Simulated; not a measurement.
All-electron atom: Pr V in [Kr] 4d10 4f1 5s2 5p5.75 5f0.25 (fractional occupations, a model configuration). Calculated with a radial shooting solver on a logarithmic mesh with Libxc functionals: Dirac Kohn-Sham, BLYP, spin-unpolarised, spherical densities, finite nucleus; open shells fill j = l - 1/2 first; Fermi nuclear charge, rms radius 4.8919 fm.

Spin-orbit splittings of the eigenvalues, e(l+1/2) - e(l-1/2), with zeta = 2 splitting/(2l+1) and mean radii in bohr:

shell  occ.  splitting (eV)  zeta (eV)  <r> j=l-1/2  <r> j=l+1/2
2p        6           482.3      321.5      0.08605      0.09236
3p        6           95.50      63.67       0.2618       0.2741
3d       10           20.57      8.229       0.2453       0.2492
4p        6           20.91      13.94       0.6363       0.6635
4d       10           3.726      1.490       0.7111       0.7205
4f        1          0.4544     0.1298       0.9244       0.9311
5p     5.75           3.552      2.368        1.560        1.625
5f     0.25         0.03507    0.01002        3.583        3.593

The calculation behind this took 0.14 s on one thread (processor not recorded).
